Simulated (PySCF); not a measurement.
hydrogen fluoride, charge +1, doublet, geometry from GFN2-xTB (a state made from the parent by changing its charge; the spin is typed, not shown lowest); DF-MP2/cc-pVDZ run with PySCF.

Starting point, a job that works:

Here is a job for PySCF.
```python
from pyscf import gto, scf, mp

mol = gto.Mole()
mol.atom = '''
    F    -0.000000   -0.000000   -0.104433
    H     0.000000    0.000000    0.939898
'''
mol.basis = 'cc-pvdz'
mol.charge = 1
mol.spin = 1
mol.verbose = 4
mol.build()

mf = scf.UHF(mol)
mf = mf.density_fit(auxbasis='def2-universal-jkfit')
mf.kernel()

pt = mp.MP2(mf, frozen=1)
pt.kernel()
print('E(MP2) = %.10f' % pt.e_tot)
```

It converges to -99.65173 Eh.

Edit:
```diff
-pt = mp.MP2(mf, frozen=1)
+pt = mf.MP2(frozen=1)
 pt.kernel()
```

Question: What does the program do after this edit?

Answer: frozen was passed through mf.MP2(...) on a density-fitted mean field. The run ends without an error, but with the wrong result: -99.65368 Eh against -99.65173 Eh for the correct input (-1.22 kcal/mol). Signs: MP2 correlation energy -0.1525 Eh in place of -0.1505 Eh.

Edit:
```diff
-pt = mp.MP2(mf, frozen=1)
-pt.kernel()
+pt = mp.MP2(mf)
+pt.kernel(1)
 print('E(MP2) = %.10f' % pt.e_tot)
```

Question: What happens when this is run?

Answer: The core count was passed to kernel() in place of the constructor. The run ends without an error, but with the wrong result: -99.65368 Eh against -99.65173 Eh for the correct input (-1.22 kcal/mol). Signs: MP2 correlation energy -0.1525 Eh in place of -0.1505 Eh.

Edit:
```diff
 pt.kernel()
-print('E(MP2) = %.10f' % pt.e_tot)
+print('E(MP2) = %.10f' % pt.e_corr)
```

Question: What does the program do after this edit?

Answer: pt.e_corr was printed as the total energy. The run ends without an error and prints the correlation energy, -0.15055 Eh, under the name of the total, which is -99.65173 Eh.

Edit:
```diff
-pt = mp.MP2(mf, frozen=1)
+pt = mp.MP2(mf)
 pt.kernel()
+pt.frozen = 1
 print('E(MP2) = %.10f' % pt.e_tot)
```

Question: What happens when this is run?

Answer: frozen was set behind kernel(). The run ends without an error, but with the wrong result: -99.65368 Eh against -99.65173 Eh for the correct input (-1.22 kcal/mol). Signs: MP2 correlation energy -0.1525 Eh in place of -0.1505 Eh.
